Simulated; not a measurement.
Species: Bh+. Configuration: [Rn] 5f14 6d4 7s1 6f1 (not the ground configuration).

Calculated with a radial shooting solver on a logarithmic mesh with Libxc functionals: non-relativistic Kohn-Sham, BLYP, spin-polarised, spherical densities, point nucleus; open shells are filled with parallel spins first (spin-orbit coupling, left out, can overturn this in heavy ions); relativity is left out, which matters for an element this heavy.

Energy parts (eV):
total: -999735.63
kinetic: 999594.92
electron-nucleus: -2369873.29
Hartree: 385746.50
exchange-correlation: -15203.76

Orbitals (lengths in bohr, moments of r in powers of bohr; r(90%) holds 90 % of the orbital's charge):
| orbital | occ. | eigenvalue (eV) | r(90%) |
|---|---|---|---|
| 1s up | 1 | -137492.5 | 0.0251 |
| 1s down | 1 | -137492.5 | 0.0251 |
| 2s up | 1 | -24601.13 | 0.0899 |
| 2s down | 1 | -24600.99 | 0.0899 |
| 2p up | 3 | -23923.28 | 0.0796 |
| 2p down | 3 | -23923.16 | 0.0796 |
| 3s up | 1 | -6527.232 | 0.210 |
| 3s down | 1 | -6527.175 | 0.210 |
| 3p up | 3 | -6184.053 | 0.203 |
| 3p down | 3 | -6183.999 | 0.203 |
| 3d up | 5 | -5542.223 | 0.181 |
| 3d down | 5 | -5542.135 | 0.181 |
| 4s up | 1 | -1794.604 | 0.426 |
| 4s down | 1 | -1794.516 | 0.426 |
| 4p up | 3 | -1627.637 | 0.427 |
| 4p down | 3 | -1627.541 | 0.427 |
| 4d up | 5 | -1313.972 | 0.424 |
| 4d down | 5 | -1313.856 | 0.424 |
| 4f up | 7 | -872.8193 | 0.408 |
| 4f down | 7 | -872.7094 | 0.408 |
| 5s up | 1 | -424.5736 | 0.836 |
| 5s down | 1 | -424.3565 | 0.836 |
| 5p up | 3 | -353.4790 | 0.866 |
| 5p down | 3 | -353.2634 | 0.866 |
| 5d up | 5 | -225.2985 | 0.943 |
| 5d down | 5 | -225.0626 | 0.942 |
| 5f up | 7 | -65.8790 | 1.20 |
| 5f down | 7 | -65.4275 | 1.19 |
| 6s up | 1 | -74.1254 | 1.84 |
| 6s down | 1 | -72.2958 | 1.83 |
| 6p up | 3 | -52.5788 | 2.04 |
| 6p down | 3 | -50.4998 | 2.03 |
| 6d up | 4 | -20.4339 | 2.83 |
| 6d down | 0 | -18.0945 | 2.88 |
| 6f up | 1 | -2.4497 | 11.1 |
| 7s up | 1 | -14.1898 | 4.49 |

The highest occupied level is 6f up at -2.450 eV. The configuration is held as typed, so some empty levels lie below it. The density falls to 0.001 e/bohr^3 at r = 4.58 bohr. Spin moment in Bohr magnetons: 6.

Cost: the calculation behind this took 0.32 s (wall time) on one thread (processor not recorded).
